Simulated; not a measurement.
Values are calculated unless marked as measured or tabulated.
Species: Mo4+. Configuration: [Ar] 3d10 4s2 4p4 4d2 5d2 (not the ground configuration).

Level of theory: scalar-relativistic Kohn-Sham, exchange-only B88, spin-polarised, spherical densities, finite nucleus; open shells are filled with parallel spins first (spin-orbit coupling, left out, can overturn this in heavy ions); Fermi nuclear charge, rms radius 4.4091 fm (a radial shooting solver on a logarithmic mesh with Libxc functionals).

Energy parts (hartree):
part                   energy
total             -4039.04152
kinetic            4166.62647
electron-nucleus  -9643.29880
Hartree            1557.51412
exchange           -119.88331

Orbitals (lengths in bohr, moments of r in powers of bohr):
| orbital | occ. | eigenvalue (hartree) | <r^2> |
|---|---|---|---|
| 1s up | 1 | -731.2501 | 0.001669 |
| 1s down | 1 | -731.2360 | 0.001669 |
| 2s up | 1 | -105.5254 | 0.02785 |
| 2s down | 1 | -105.4996 | 0.02784 |
| 2p up | 3 | -94.63522 | 0.02191 |
| 2p down | 3 | -94.60863 | 0.02191 |
| 3s up | 1 | -20.07907 | 0.2105 |
| 3s down | 1 | -20.05142 | 0.2102 |
| 3p up | 3 | -16.51022 | 0.2154 |
| 3p down | 3 | -16.47894 | 0.2149 |
| 3d up | 5 | -10.70185 | 0.2065 |
| 3d down | 5 | -10.66346 | 0.2053 |
| 4s up | 1 | -4.78447 | 1.270 |
| 4s down | 1 | -4.57106 | 1.266 |
| 4p up | 3 | -3.77024 | 1.498 |
| 4p down | 1 | -3.55373 | 1.503 |
| 4d up | 2 | -2.26140 | 2.204 |
| 4d down | 0 | -2.05362 | 2.255 |
| 5s up | 0 | -1.64477 | 6.152 |
| 5s down | 0 | -1.48609 | 6.111 |
| 5p up | 0 | -1.35344 | 7.695 |
| 4f up | 0 | -0.98050 | 5.777 |
| 5d up | 2 | -0.93693 | 11.87 |
| 6d up | 0 | -0.49852 | 38.04 |

The highest occupied level is 5d up at -25.495 eV. The configuration is held as typed, so some empty levels lie below it. The electron density at the nucleus is 9.274e+04 e/bohr^3 (large components only). Summed over all electrons, <r^2> = 40.63 bohr^2, which gives a Langevin (diamagnetic) susceptibility term of -32.2 x 10^-6 cm^3/mol. The density falls to 0.001 e/bohr^3 at r = 4.66 bohr.

Run on one thread of a shared host, so times are rough (Intel(R) Xeon(R) Platinum 8259CL CPU @ 2.50GHz): 0.33 s of CPU time, 0.33 s wall, 18 iterations on 2228 mesh points.
